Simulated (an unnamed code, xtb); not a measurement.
## C2H6O3W: which of two structures lies lower

We compare X, a triplet given by its coordinates, with Y, a singlet given by its coordinates. Both are isolated molecules in the gas phase, relaxed with PBE0-D4/def2-SVP.

X (Å):

```xyz
12

C    -0.2808   -0.7305    1.8522
C     1.2443    1.0099   -0.4627
O    -0.9602   -0.4958    0.6522
O    -0.3847   -0.9611   -2.4259
O    -1.4818    1.7637   -1.2627
W    -0.6134    0.3159   -1.0286
H    -0.2467    0.1822    2.4726
H    -0.8176   -1.5074    2.4204
H     0.7535   -1.0808    1.6863
H     1.9844    1.3942   -1.1801
H    -0.7648   -0.9901   -3.3096
H     1.5679    1.0999    0.5860
```

Close contacts (Å): C1–O3 1.40, C1–W6 3.08, C2–W6 2.06, O3–W6 1.90, O4–W6 1.91, O5–W6 1.70, C1–H7 1.10, C1–H8 1.10, C1–H9 1.10, C2–H10 1.10, C2–H12 1.10, O4–H11 0.96, W6–H11 2.63.

Y (Å):

```csv
atom,x (Å),y (Å),z (Å)
C,-0.4489,-0.6760,1.9901
C,1.2809,0.9547,-0.8176
O,-0.9520,-0.3797,0.7228
O,-0.7133,-0.8263,-2.3413
O,-1.3549,1.8765,-1.1878
W,-0.5291,0.4208,-0.9218
H,-0.9041,-0.0124,2.7437
H,-0.6947,-1.7185,2.2513
H,0.6472,-0.5477,2.0281
H,1.7116,1.9579,-0.9046
H,-0.0551,-1.1987,-2.9350
H,2.0125,0.1494,-0.6277
```

Close contacts (Å): C1–O3 1.40, C2–W6 1.89, O3–W6 1.88, O4–W6 1.90, O5–W6 1.69, C1–H7 1.10, C1–H8 1.10, C1–H9 1.10, C2–H10 1.10, C2–H12 1.10, O4–H11 0.96, W6–H10 2.72, W6–H11 2.63, W6–H12 2.57.

**Question.** Estimate which is lower in electronic energy at CCSD(T)/def2-SVP + ΔMP2/def2-TZVPP, and by roughly how much.

**Answer.** The CCSD(T)/def2-SVP + ΔMP2/def2-TZVPP calculation puts structure Y lower, by 44.7 kcal/mol.

Level by level:

```tsv
level	geometry	E(Y) − E(X) (kcal/mol)	departure from the last row (kcal/mol)	job, with rough time for the two
PBE0-D4/def2-SVP	PBE0-D4/def2-SVP	−39.0	+5.7	optimisation, 8.7 min
HF/def2-SVP	PBE0-D4/def2-SVP	−10.6	+34.2	part of the CCSD(T) run
MP2/def2-SVP	PBE0-D4/def2-SVP	−54.8	−10.1	part of the CCSD(T) run
CCSD(T)/def2-SVP	PBE0-D4/def2-SVP	−43.6	+1.2	single point
CCSD(T)/def2-SVP + ΔMP2/def2-TZVPP	PBE0-D4/def2-SVP	−44.7		single point, 8.7 min
```

The levels shown agree on the order. The largest departure from CCSD(T)/def2-SVP + ΔMP2/def2-TZVPP is that of HF/def2-SVP, 34.2 kcal/mol. No reliable frequencies are at hand for X or Y, so they aren't confirmed as minima. Levels run at GFN2-xTB geometries aren't shown. The last row adds to CCSD(T) the change of the MP2 difference between the two basis sets, here −1.2 kcal/mol.

The T1 diagnostic of structure Y is large, so the coupled-cluster value is less sure. Open shells are spin-unrestricted. The correlated steps freeze 5 core orbitals. Atoms past krypton carry core potentials in the def2 sets and no spin–orbit term is included. Codes used: unnamed code, xtb 6.7.1; the last row on 2 threads of Arm Neoverse V1 on a shared host.

Wall times with 12 atoms in the input: unnamed code (8 runs), 4.5 s to 7 min each. They ran on 2 threads of Arm Neoverse V1. The machines were shared, and the unnamed code was a development build.
